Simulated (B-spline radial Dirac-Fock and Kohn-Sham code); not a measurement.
**Subshell photoionisation cross sections of Fm⁶⁺ against photon energy**

System: fermium as Fm⁶⁺ in the configuration [Rn] 5f8.

Level of theory: a relativistic central-field model (Hartree-Slater potential of the initial state, Latter tail, multipole expansion of the photon field, Dirac-Fock thresholds); a radial atomic solver. Values are in kb per electron; a dash marks an energy below the computed threshold.

```
hν (eV)  1s     2s   3p1/2    5p1/2     6p3/2
    131   –      –       –        –      64.5
    165   –      –       –        –      43.0
    193   –      –       –        –      33.7
    396   –      –       –        –      12.9
    585   –      –       –     15.1      8.09
    732   –      –       –     9.65      5.93
    830   –      –       –     8.04      4.95
    958   –      –       –     6.85      4.03
   1160   –      –       –     5.71      3.06
   2730   –      –       –     2.39     0.775
   2830   –      –       –     2.29     0.728
   2960   –      –       –     2.16     0.672
   3150   –      –       –     2.00     0.602
   7050   –      –    6.44    0.621     0.131
   7100   –      –    6.39    0.613     0.129
   8050   –      –    5.59    0.497    0.0998
   8260   –      –    5.42    0.476    0.0946
  13100   –      –    2.73    0.207    0.0346
  29700   –   1.52   0.532   0.0375   0.00471
  31600   –   1.37   0.463   0.0326   0.00401
  34000   –   1.20   0.392   0.0276   0.00330
  49700   –  0.585   0.159   0.0113   0.00118
  77200   –  0.234  0.0527  0.00376  0.000338
```

At 77200 eV the multipoles beyond E1 give 2.2 % of 2s, 17.4 % of 3p1/2, 17.3 % of 5p1/2, 23.6 % of 6p3/2.

Run: 6.0 s of CPU time on 1 thread of Neoverse-V2 (shared host), peak memory 0.46 GiB.
